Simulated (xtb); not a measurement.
C4H5 (SMILES [CH-]=C1CC1), charge -1, singlet, geometry from GFN2-xTB; GFN2-xTB with ALPB(water) in xtb 6.7.1.

Starting point, a job that works:

xtb was given this input:
```
$ xtb mol.xyz --gfn 2 --chrg -1 --uhf 0 --alpb water --json

# file mol.xyz
9

C     -0.00477750    -0.00846867     0.42733059
C     -0.00174017    -0.76951404    -0.83385328
C      0.02025666     0.75423460    -0.88448337
C     -0.02048610    -0.11308971     1.73328716
H     -0.90781767    -1.26894023    -1.19210447
H      0.89751813    -1.29434815    -1.17242457
H      0.93628317     1.22602460    -1.25140807
H     -0.87391678     1.25150097    -1.27114099
H     -0.01158415     0.90678977     2.23339151
```

It converges to -11.22739 Eh.

Edit:
```diff
-$ xtb mol.xyz --gfn 2 --chrg -1 --uhf 0 --alpb water --json
+$ xtb mol.xyz --gfn 2 --chrg 0 --uhf 0 --alpb water --json
```

What does the program do after this edit?

The charge was typed as 0. The run ends without an error, but with the wrong result: -10.93362 Eh against -11.22739 Eh for the correct input (184.3 kcal/mol). The electron count is now odd, so despite `--uhf 0` the program computes the neutral radical. The gap hardly shows it: 3.97 eV (from the singly occupied orbital) in place of 4.03 eV. Signs: one orbital with occupation 1; gradient norm 0.097 Eh/bohr in place of 0.013 Eh/bohr.

Edit:
```diff
-$ xtb mol.xyz --gfn 2 --chrg -1 --uhf 0 --alpb water --json
+$ xtb mol.xyz --gfn 2 --chrg -1 --uhf 0 --alpb water --solvent --json
```

What happens when this is run?

An option is misspelt. The program ignores the option; the run is otherwise unchanged.

Edit:
```diff
 9
-
```

What does the program do after this edit?

The XYZ file lacks its comment line. The program stops before any SCF cycle: `-1- Error: Atom number missmatch in xyz file`.

Edit:
```diff
 # file mol.xyz
-9
+10
```

What happens when this is run?

The first line of the XYZ file counts one atom too many. The program stops before any SCF cycle: `-1- Error: Atom number missmatch in xyz file`.
